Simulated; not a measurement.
Reaction (redistribution): `Cl[BH][ZnH]` + `OCO[SiH2]F` → `F[SiH2][O][ZnH]` + `OCBCl`

Gas-phase electronic energies from the program, PBE0-D4/def2-TZVP geometries. CCSD(T)/CBS is the MP2 limit (def2-TZVPP, def2-QZVPP) plus CCSD(T) − MP2 in def2-TZVPP, frozen cores. DFT in def2-TZVPP. B3LYP here is the variant with VWN-RPA as its local correlation; programs differ in this. Scalar relativity is left out up to krypton. One conformer a species, not always the lowest.

`Cl[BH][ZnH]`:

```xyz
5

Cl    1.416    0.104   -1.682
B     0.061   -0.435   -0.708
Zn   -0.324    0.484    1.119
H    -0.553   -1.332   -1.209
H    -0.600    1.179    2.481
```

`OCO[SiH2]F`:

Z-matrix (Å, degrees):
```
C
O 1 1.406
O 1 1.390 2 112.8
H 1 1.095 2 106.2 3 123.1
H 1 1.093 2 110.0 3 -118.1
Si 2 1.633 1 125.6 3 48.3
H 3 0.962 1 108.9 2 69.7
F 6 1.596 2 110.1 1 54.9
H 6 1.478 2 112.9 1 -64.5
H 6 1.476 2 105.5 1 172.1
```

`F[SiH2][O][ZnH]`:

Cartesian coordinates in Å:
```
F -1.402 1.126 -0.674
Si 0.029 0.490 -1.026
O 0.556 -0.402 0.197
Zn 0.164 -0.990 1.823
H -0.171 -0.335 -2.242
H 0.939 1.632 -1.285
H -0.116 -1.520 3.207
```

`OCBCl`:

Cartesian coordinates in Å:
```
O -1.095 0.470 1.039
C 0.076 0.612 0.276
B 0.513 -0.546 -0.657
Cl -0.451 -2.002 -0.758
H -1.482 -0.388 0.842
H 0.933 0.824 0.938
H 0.007 1.513 -0.358
H 1.498 -0.484 -1.324
```

```
             level  ΔE (kJ/mol)  difference from CCSD(T)/CBS
            PBE-D4       -153.0                         14.6
         r2SCAN-D4       -165.5                          2.1
           PBE0-D4       -156.9                         10.7
          B3LYP-D4       -159.8                          7.8
           ωB97X-V       -159.4                          8.2
           ωB97M-V       -160.1                          7.5
            B2PLYP       -166.0                          1.6
               PBE       -153.0                         14.6
            r2SCAN       -165.6                          2.0
              PBE0       -157.0                         10.6
             B3LYP       -159.8                          7.8
     HF/def2-TZVPP       -163.8                          3.8
    MP2/def2-TZVPP       -173.3                         -5.7
SCS-MP2/def2-TZVPP       -168.8                         -1.2
   CCSD/def2-TZVPP       -164.3                          3.3
CCSD(T)/def2-TZVPP       -163.0                          4.6
     HF/def2-QZVPP       -167.8                         -0.2
    MP2/def2-QZVPP       -177.3                         -9.7
SCS-MP2/def2-QZVPP       -172.8                         -5.2
      HF/CBS(def2)       -168.4                         -0.8
     MP2/CBS(def2)       -177.9                        -10.3
    CCSD/CBS(def2)       -168.9                         -1.3
       CCSD(T)/CBS       -167.6                            0
```

Largest T1 diagnostic among the species: 0.015.

From PBE to PBE0 (25 % exact exchange), in def2-TZVPP and without D4, ΔE moves by −3.9 kJ/mol.

CCSD(T)/CBS has its own doubt, a few kJ/mol, so smaller differences from it don't rank the levels.

Wall-clock times of runs on species here (5 to 10 atoms): PBE-D4/def2-TZVPP single point (4 runs), 2 to 2.6 s each; B3LYP-D4/def2-TZVPP single point (4 runs), 3.3 to 4.2 s each; wB97X-V/def2-TZVPP single point (4 runs), 6.5 to 7.5 s each; wB97M-V/def2-TZVPP single point (4 runs), 8.5 to 10 s each; PBE0-D4/def2-TZVP relaxation (4 runs), 13 to 41 s each; CCSD(T)/def2-TZVPP single point (2 runs), 58 s to 2 min each. They ran on 2 to 4 threads of AMD EPYC 9B14 or Arm Neoverse V1. The hosts were shared, so the times are rough. The program was a development build.
